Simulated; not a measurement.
The numbers below are computed, except where a source is named.
Species: Zr II. Configuration: [Kr] 4d2 5s1.

Code: a radial shooting solver on a logarithmic mesh with Libxc functionals. Model: Dirac Kohn-Sham, BLYP, spin-unpolarised, spherical densities, finite nucleus; open shells are shared between the two j in proportion to 2j + 1; Fermi nuclear charge, rms radius 4.2694 fm.

Energy parts (eV):
part                       energy
total                  -97938.304
kinetic                101214.370
electron-nucleus      -236082.490
Hartree                 40043.839
exchange-correlation    -3114.024

Orbitals (lengths in bohr, moments of r in powers of bohr; <r^-3> diverges for s and p1/2; r(max) is where P^2 peaks):
| orbital | occ. | eigenvalue (eV) | r(max) | <r^-3> |
|---|---|---|---|---|
| 1s1/2 | 2 | -17827.03 | 0.02414 | - |
| 2s1/2 | 2 | -2475.307 | 0.1371 | - |
| 2p1/2 | 2 | -2266.801 | 0.1069 | - |
| 2p3/2 | 4 | -2180.887 | 0.1106 | 2036 |
| 3s1/2 | 2 | -410.8611 | 0.4083 | - |
| 3p1/2 | 2 | -333.2553 | 0.3962 | - |
| 3p3/2 | 4 | -319.5768 | 0.4053 | 328.0 |
| 3d3/2 | 4 | -182.6540 | 0.3456 | 46.47 |
| 3d5/2 | 6 | -180.1552 | 0.3483 | 44.50 |
| 4s1/2 | 2 | -60.9953 | 1.077 | - |
| 4p1/2 | 2 | -40.1609 | 1.161 | - |
| 4p3/2 | 4 | -38.3718 | 1.186 | 42.98 |
| 5s1/2 | 1 | -9.9477 | 2.989 | - |
| 4d3/2 | 0.8 | -9.9452 | 1.583 | 2.701 |
| 4d5/2 | 1.2 | -9.8050 | 1.597 | 2.567 |
| 5p1/2 | 0 | -6.3591 | 3.662 | - |
| 5p3/2 | 0 | -6.1976 | 3.740 | 3.902 |

The highest occupied level is 4d5/2 at -9.805 eV. The electron density at the nucleus is 7.477e+04 e/bohr^3.

Run time: the run behind this took 0.13 s (wall time) on one thread (processor not recorded).
